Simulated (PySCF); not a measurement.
**Deuteron quadrupole couplings in `C[C@@H]1CCCS[SiH2]S1`**

Compound: C5H12S2Si.
SMILES with atom numbers: `[CH3:1][C@@H:2]1[CH2:3][CH2:4][CH2:5][S:6][SiH2:7][S:8]1` (hydrogens: H9, H10, H11 on C1; H12 on C2; H13, H14 on C3; H15, H16 on C4; H17, H18 on C5; H19, H20 on Si7)

Structure used (GFN2-xTB), in Å, numbered top down from 1:
```xyz
20
C5H12S2Si angstrom
C     -2.045    1.601   -0.622
C     -0.773    0.801   -0.399
C     -1.077   -0.571    0.192
C      0.138   -1.410    0.588
C      1.066   -1.807   -0.548
S      2.042   -0.468   -1.348
Si     2.265    1.037    0.166
S      0.333    1.783    0.718
H     -1.811    2.571   -1.053
H     -2.561    1.761    0.322
H     -2.706    1.066   -1.300
H     -0.237    0.696   -1.344
H     -1.668   -1.123   -0.545
H     -1.694   -0.434    1.084
H      0.705   -0.890    1.364
H     -0.230   -2.340    1.031
H      0.506   -2.259   -1.367
H      1.801   -2.528   -0.188
H      2.900    0.468    1.345
H      3.040    2.055   -0.511
```

Level: PBE0/pcSseg-1 (PySCF, non-relativistic); Q(2H) = 0.00286 b; rigid geometry, the same for H and D, with no vibrational averaging.

Question: Rank these positions by the coupling χzz of a deuteron there, largest first.
A. H9 (methyl hydrogen)
B. H20 (Si–H hydrogen)
C. H12 (methine hydrogen)
D. H16 (methylene hydrogen)

Answer: A (211 kHz), D (201 kHz), C (194 kHz), B (116 kHz).

Question: Give the electric field gradient Vzz (the principal value of largest size), its asymmetry and the 2H coupling at each hydrogen.

Answer: 
```json
{"atom": "H9", "bonded to": "C1", "bond length (Å)": "1.087", "Vzz (au)": "0.3140", "η": "0.02", "χzz (kHz)": "211"}
{"atom": "H10", "bonded to": "C1", "bond length (Å)": "1.088", "Vzz (au)": "0.3129", "η": "0.03", "χzz (kHz)": "210"}
{"atom": "H11", "bonded to": "C1", "bond length (Å)": "1.088", "Vzz (au)": "0.3140", "η": "0.03", "χzz (kHz)": "211"}
{"atom": "H12", "bonded to": "C2", "bond length (Å)": "1.091", "Vzz (au)": "0.2882", "η": "0.03", "χzz (kHz)": "194"}
{"atom": "H13", "bonded to": "C3", "bond length (Å)": "1.094", "Vzz (au)": "0.3005", "η": "0.03", "χzz (kHz)": "202"}
{"atom": "H14", "bonded to": "C3", "bond length (Å)": "1.093", "Vzz (au)": "0.2996", "η": "0.04", "χzz (kHz)": "201"}
{"atom": "H15", "bonded to": "C4", "bond length (Å)": "1.093", "Vzz (au)": "0.2963", "η": "0.03", "χzz (kHz)": "199"}
{"atom": "H16", "bonded to": "C4", "bond length (Å)": "1.094", "Vzz (au)": "0.2994", "η": "0.03", "χzz (kHz)": "201"}
{"atom": "H17", "bonded to": "C5", "bond length (Å)": "1.090", "Vzz (au)": "0.3042", "η": "0.04", "χzz (kHz)": "204"}
{"atom": "H18", "bonded to": "C5", "bond length (Å)": "1.091", "Vzz (au)": "0.3026", "η": "0.03", "χzz (kHz)": "203"}
{"atom": "H19", "bonded to": "Si7", "bond length (Å)": "1.455", "Vzz (au)": "0.1678", "η": "0.01", "χzz (kHz)": "113"}
{"atom": "H20", "bonded to": "Si7", "bond length (Å)": "1.448", "Vzz (au)": "0.1720", "η": "0.02", "χzz (kHz)": "116"}
```

Question: Average by the element that carries the hydrogen.

Answer: on C: 204 kHz over 10 positions, mean bond length 1.091 Å; on Si: 114 kHz over 2 positions, mean bond length 1.452 Å.

The structure is a single GFN2-xTB conformer in the gas phase; no vibrational or solvent corrections. GFN2-xTB bond lengths can be off by several hundredths of an ångström, more for odd bonds, and the gradients follow them. A larger basis could move these couplings by a tenth or more.

The PBE0/pcSseg-1 NMR shielding run behind this (20 atoms in its input) took 82 s on one thread of Arm Neoverse N1, with a peak memory of 0.9 GiB. The host was shared, so the time is rough.
